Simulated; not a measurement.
Consider the formal exchange of groups at the Se–Si bond: `[SeH][SiH]1CS1` + `C[SiH]1CO1` → `C[Si]1([SeH])CO1` + `C1[SiH2]S1`.

Isolated molecules relaxed with PBE0-D4/def2-TZVP; ΔE leaves out vibrations. CBS: MP2 limit from def2 TZ/QZ plus the TZ coupled-cluster correction, frozen cores. Functionals use def2-TZVPP. B3LYP here is the variant with VWN-RPA as its local correlation; programs differ in this. For Se outer-core shells are correlated without core-valence functions, which leaves a few kJ/mol of doubt a bond. Scalar relativity is left out up to krypton. Each species was taken in one conformer, which may not be the lowest.

(1) Is it downhill or uphill in electronic energy at CCSD(T)/CBS, and by how much? (An estimate is asked.)

(2) What do these levels give: PBE-D4, r2SCAN-D4, B3LYP-D4, ωB97M-V, B2PLYP, HF/def2-TZVPP, MP2/def2-TZVPP, CCSD(T)/def2-TZVPP, HF/def2-QZVPP, SCS-MP2/def2-QZVPP, HF/CBS(def2), MP2/CBS(def2)? (An estimate is asked.)

Largest T1 diagnostic among the species: 0.013.

Results:

(1) The program gave: Downhill: ΔE = -1.6 kcal/mol.

(2) The calculation gave: PBE-D4 -1.2, r2SCAN-D4 -1.4, B3LYP-D4 -1.3, ωB97M-V -1.6, B2PLYP -1.3, HF/def2-TZVPP -1.4, MP2/def2-TZVPP -1.6, CCSD(T)/def2-TZVPP -1.7, HF/def2-QZVPP -1.4, SCS-MP2/def2-QZVPP -1.4, HF/CBS(def2) -1.4, MP2/CBS(def2) -1.4 kcal/mol.

Wall times of runs on species here (7 to 11 atoms): PBE-D4/def2-TZVPP single point (4 runs), 2.5 to 14 s each on 2 to 4 threads; PBE0-D4/def2-TZVP vibrational analysis (2 runs), 1.8 to 2.3 min each on 2 threads. They ran on various AMD EPYC, Arm Neoverse and Intel Xeon processors. The hosts were shared, and the program was a development build.
